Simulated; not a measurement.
Consider the ligand exchange at a Ga–C bond: `Cl[CH2][GaH][SeH]` + H–F → `[F][GaH][SeH]` + `CCl`.

Isolated molecules relaxed with PBE0-D4/def2-TZVP; ΔE leaves out vibrations. CCSD(T)/CBS is the MP2 limit (def2-TZVPP, def2-QZVPP) plus CCSD(T) − MP2 in def2-TZVPP, frozen cores. This one scheme is used for every species. DFT in def2-TZVPP. B3LYP here is the variant with VWN-RPA as its local correlation; programs differ in this. For Ga, Se outer-core shells are correlated without core-valence functions, which leaves a few kJ/mol of doubt a bond. Scalar relativity is left out up to krypton. Each species was taken in one conformer, which may not be the lowest.

| level | ΔE (kJ/mol) | difference from CCSD(T)/CBS |
| --- | --- | --- |
| PBE-D4 | -102.2 | -5.2 |
| r2SCAN-D4 | -112.3 | -15.3 |
| PBE0-D4 | -101.7 | -4.7 |
| B3LYP-D4 | -110.6 | -13.6 |
| ωB97M-V | -108.5 | -11.5 |
| B2PLYP | -115.7 | -18.7 |
| PBE | -108.7 | -11.7 |
| r2SCAN | -114.1 | -17.1 |
| HF/def2-TZVPP | -133.3 | -36.3 |
| SCS-MP2/def2-TZVPP | -108.5 | -11.5 |
| CCSD(T)/def2-TZVPP | -102.6 | -5.6 |
| HF/def2-QZVPP | -135.8 | -38.8 |
| MP2/def2-QZVPP | -97.4 | -0.4 |
| SCS-MP2/def2-QZVPP | -106.7 | -9.7 |
| HF/CBS(def2) | -136.1 | -39.1 |
| CCSD/CBS(def2) | -100.5 | -3.5 |
| CCSD(T)/CBS | -97.0 | 0 |

Largest T1 diagnostic among the species: 0.012.

The D4 term adds +10.6 kJ/mol with B3LYP and +6.0 kJ/mol with PBE0; it sums over pairs of atoms, weighted by their polarisabilities, and B3LYP, whose exchange is more repulsive, gets the larger term. In def2-TZVPP, CCSD(T) changes the Hartree–Fock value by +30.8 kJ/mol (the triples alone add +3.6 kJ/mol) and MP2 changes it by +33.5 kJ/mol.

CCSD(T)/CBS has its own doubt, a few kJ/mol and more with outer-core shells, so smaller differences from it don't rank the levels.

Wall-clock times of runs on species here (2 to 8 atoms): PBE-D4/def2-TZVPP single point (4 runs), 0.2 to 1.8 s each on 2 to 4 threads; r2SCAN-D4/def2-TZVPP single point (4 runs), 0.5 to 3.1 s each on 2 to 4 threads; CCSD(T)/def2-QZVPP single point (3 runs), 0.75 to 28 s each on 2 threads, plus one NVIDIA H100 GPU for one of the runs; MP2/def2-QZVPP single point, 17 s on 4 threads. The processor was Intel Xeon 6975P-C (where recorded). Some hosts and some GPUs were shared, so the times are rough. The program was a development build.
